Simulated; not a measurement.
# Abstraction of Cl: C2H5Cl2In + CHF2 → C2H5ClIn + CHClF2

Species: C2H5Cl2In `C[CH2][In]([Cl])[Cl]`, singlet; CHF2 (difluoromethyl radical) `F[CH]F`, doublet; C2H5ClIn `C[CH2][In][Cl]`, doublet; CHClF2 `FC(F)Cl`, singlet. A radical takes Cl: the energy is the difference in strength between the In–Cl bond broken and the C–Cl bond made.

Shapes, held fixed at every level: PBE0-D4/def2-TZVP. Flexible molecules stand in one conformer, not always the lowest. Programs: an electronic-structure code. Electronic energies: no zero-point or thermal term.

```csv
level,kind,ΔE (kJ/mol),less CCSD(T)/def2-TZVPP,core time (sum over the molecules)
HF/def2-TZVPP,Hartree–Fock,+61.0,+39.2,–
PBE-D4/def2-TZVPP,GGA,+0.3,-21.5,39 s
r2SCAN-D4/def2-TZVPP,meta-GGA,+17.8,-4.0,89 s
B3LYP-D4/def2-TZVPP,global hybrid,+8.7,-13.1,78 s
PBE0-D4/def2-TZVPP,global hybrid,+14.5,-7.3,58 s
wB97M-V/def2-TZVPP,range-separated hybrid,+16.6,-5.2,2.6 min
B2PLYP/def2-TZVPP,double hybrid,+17.6,-4.2,76 s
CCSD(T)/def2-TZVPP,coupled cluster or CI,+21.8,0.0,2.1 min
```

The highest level, CCSD(T)/def2-TZVPP, gives ΔE = +21.8 kJ/mol; the levels span +0.3 to +61.0. The column of differences is taken from that level and isn't an error. No measured value is set beside it here. Spin contamination: C2H5ClIn (⟨S²⟩ up to 0.80). Open shells run unrestricted. For atoms past krypton def2 sets carry core potentials with scalar relativity. Outer-core shells of In are correlated, in sets that cover them unevenly. Core time is wall time times threads, on shared x86 and Arm servers, and rough.

Cost: 30 timed runs behind this (inputs of 4 to 10 atoms) took 1.4 to 50 s of wall time each (median 12 s), on 2 threads of AMD EPYC 7R13 (where recorded), plus one NVIDIA H100 GPU for 2 of the runs. Some hosts and some GPUs were shared, and the program was a development build.
